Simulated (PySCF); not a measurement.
**ORD: `F[C@H]([SiH3])[C@H]1CC[SiH2]1`, C₄H₁₁FSi₂**

Geometry (Å), atoms numbered from 1 in this order:
```xyz
18

F     0.8324   -0.8547   -1.6088
C     1.1650    0.1444   -0.6853
Si    2.6950   -0.4621    0.2987
C    -0.0478    0.4508    0.1686
C    -1.2566    1.0457   -0.5893
C    -2.3943    0.2211    0.0437
Si   -1.1348   -1.0036    0.7957
H     1.4168    1.0159   -1.3070
H     2.2758   -1.5732    1.1518
H     3.1697    0.6659    1.1022
H     3.7129   -0.8839   -0.6609
H     0.2765    1.1200    0.9690
H    -1.3679    2.1241   -0.4696
H    -1.1737    0.8286   -1.6539
H    -3.1140   -0.1564   -0.6782
H    -2.9466    0.7959    0.7848
H    -1.1456   -1.2082    2.2462
H    -0.9714   -2.2642    0.0805
```

Method: PySCF, TDDFT CAM-B3LYP/def2-SVPD circular dichroism and optical rotation, one conformer, gas phase. Geometry: GFN2-xTB.

The molecule is flexible and this is one conformer; a measurement averages over conformers.

Stereocentres: C2 R, C4 R.

(1) What is the specific rotation at 633, 589.3, 546, 436, 405, 365, 355 nm?

(2) And for the mirror image at 589.3 nm?

(3) What is the molar rotation [Φ] = [α]·M/100 of the geometry above at 589.3 nm?

## Answers

(1) [α] in deg dm⁻¹ (g/mL)⁻¹:
| λ (nm) | origin-invariant length gauge | modified velocity gauge | length gauge (centre of mass) | isotropic polarisability (au) |
| --- | --- | --- | --- | --- |
| 633 | -149.0 | -150.3 | -148.9 | 101.2 |
| 589.3 | -175.1 | -176.6 | -175.0 | 101.6 |
| 546 | -208.8 | -210.4 | -208.7 | 102.1 |
| 436 | -360.5 | -362.4 | -360.1 | 104.1 |
| 405 | -436.3 | -438.1 | -435.9 | 105.1 |
| 365 | -579.0 | -580.4 | -578.4 | 106.7 |
| 355 | -626.5 | -627.7 | -625.8 | 107.2 |

(2) +175.1 deg dm⁻¹ (g/mL)⁻¹ (origin-invariant length gauge): the same size and the opposite sign.

(3) With M = 134.30 g/mol, -235.2 deg cm² dmol⁻¹ (origin-invariant length gauge).

The first excitation lies at 6.89 eV (180 nm) with R = -5.4 × 10⁻⁴⁰ esu² cm² (velocity form).

Cost: the PySCF run behind this (18 atoms in its input) took 2.3 min (wall time) on one thread of Arm Neoverse V1, with a peak memory of 1.1 GiB. The host was shared with other jobs.
